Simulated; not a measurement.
(1) Predict a relaxed structure of InCp* (C₁₀H₁₅In), charge 0, singlet, at PBE-D4/def2-SVP.

Results:

(1) 
```
atom    x (Å)    y (Å)    z (Å)
 In1   0.5851   2.3856  -0.0234
  C2   1.9481  -0.5626   1.8171
  C3   0.8948  -0.1804   0.8171
  C4  -0.4721   0.1579   1.1200
  C5  -1.0851   0.1889   2.4908
  C6  -1.1769   0.3196  -0.1257
  C7  -2.6531   0.5492  -0.2805
  C8  -0.2454   0.0807  -1.1984
  C9  -0.5871   0.0189  -2.6596
 C10   1.0348  -0.2288  -0.6155
 C11   2.2606  -0.6696  -1.3630
 H12   1.9236  -1.6538   2.0363
 H13   1.8136  -0.0402   2.7854
 H14   2.9705  -0.3336   1.4550
 H15  -1.9718   0.8524   2.5356
 H16  -0.3694   0.5386   3.2618
 H17  -1.4254  -0.8229   2.8066
 H18  -2.8947   1.0980  -1.2128
 H19  -3.2123  -0.4124  -0.3216
 H20  -3.0762   1.1284   0.5646
 H21  -1.4062   0.7164  -2.9268
 H22  -0.9254  -0.9996  -2.9555
 H23   0.2818   0.2657  -3.3021
 H24   2.3050  -0.2371  -2.3826
 H25   2.2877  -1.7760  -1.4827
 H26   3.1953  -0.3834  -0.8400
```
Point group C5v (tolerance 0.1 Å). This is one stationary point.

In the def2 sets In takes a core potential; there is no spin–orbit coupling.

Cost: the PBE-D4/def2-SVP relaxation behind this (26 atoms in its input) needed 12 s of wall time on one NVIDIA H100 GPU, with 2 threads of AMD EPYC 7R13. The host and GPU were shared with other jobs. The program was a development build.
